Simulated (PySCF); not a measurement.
Atom-mapped SMILES (the numbers label the heavy atoms): `[CH3:1][O:2][P:3](=[O:4])([O:5][CH3:6])[O:7][CH3:8]`; H(Xn) means a hydrogen on atom n.

Geometry: PBE0-D3(BJ)/def2-SVP; GIAO shifts from PySCF 2.14.0 with density-fitted response routines, gas phase, non-relativistic, averaged over equivalent atoms.

At PBE0/6-31G* (134 basis functions, 16 s wall time on 1 thread of an Arm Neoverse V1, shared host):
```tsv
atoms	δ (ppm)
C1/C6/C8	49.8
O4	94.4
O2/O5/O7	57.5
P3	3.7
H(C1)/H(C6)/H(C8)	3.59
```

Shifts are taken against calculated references (same method and geometry level): ¹³C (σref 194.14) and ¹H (σref 31.96) against TMS; H2O for ¹⁷O (σref 324.18); ³¹P (σref 376.23) vs H3PO4.

Task: Predict the values at HF/pcSseg-1 on the same geometry.

Result: 
```json
{"atoms": "C1/C6/C8", "δ at HF/pcSseg-1": "48.5", "change": "-1.3"}
{"atoms": "O4", "δ at HF/pcSseg-1": "93.4", "change": "-1.0"}
{"atoms": "O2/O5/O7", "δ at HF/pcSseg-1": "43.9", "change": "-13.6"}
{"atoms": "P3", "δ at HF/pcSseg-1": "-0.1", "change": "-3.8"}
{"atoms": "H(C1)/H(C6)/H(C8)", "δ at HF/pcSseg-1": "3.62", "change": "+0.03"}
```

Shifts are taken against calculated references (same method and geometry level): TMS for ¹³C (σ = 190.85 ppm) and ¹H (σ = 31.69 ppm); H2O for ¹⁷O (σ = 333.31 ppm); ³¹P (σ = 356.22 ppm) against H3PO4.

The largest change is at O2/O5/O7 (oxygen bonded to C, P). Cost: 188 basis functions, 13 s wall time on 1 thread of an Arm Neoverse V1, shared host.

Experimental scales use liquid or dissolved standards, which lie at an offset from isolated H2O (liquid H2O: subtract about 36 ppm) and H3PO4.
